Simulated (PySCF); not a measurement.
The PySCF input:
```python
from pyscf import gto, scf, dft, solvent

mol = gto.M(
    atom='''
B     0.23861867    0.40037231   -0.38262413
Br   -0.37764212   -0.52853109    1.14377344
C     0.72939133    1.88495244   -0.19598401
H     1.28190523    2.28278696   -1.04343327
H     1.35157906    2.00033066    0.69205054
H    -0.13067631    2.54041761   -0.03934291
C     0.19072213   -0.35230929   -1.73565209
C     0.48437322    0.17602514   -2.92386740
H    -0.12080738   -1.39334964   -1.72688379
H     0.42001622   -0.38867801   -3.84061700
H     0.79544407    1.20320937   -3.02770217
''',
    basis='6-31g',
    verbose=4,
)

mf = dft.RKS(mol)
mf.xc = 'm062x'
mf = mf.PCM()
mf.with_solvent.method = 'IEF-PCM'
mf.with_solvent.eps = 46.826
mf.kernel()
```

What does this run give for the HOMO-LUMO gap, Mulliken (on the basis functions themselves) charges in atom order, nuclear repulsion energy?


* **HOMO-LUMO gap**: 8.42 eV
* **Mulliken (on the basis functions themselves) charges in atom order**: B1 0.13, Br2 -0.04, C3 -0.63, H4 0.17, H5 0.18, H6 0.19, C7 -0.21, C8 -0.33, H9 0.17, H10 0.19, H11 0.18
* **nuclear repulsion energy**: 273.8247 Eh

Roughly what does it cost on one core?

about 30 core-seconds (a rough figure).
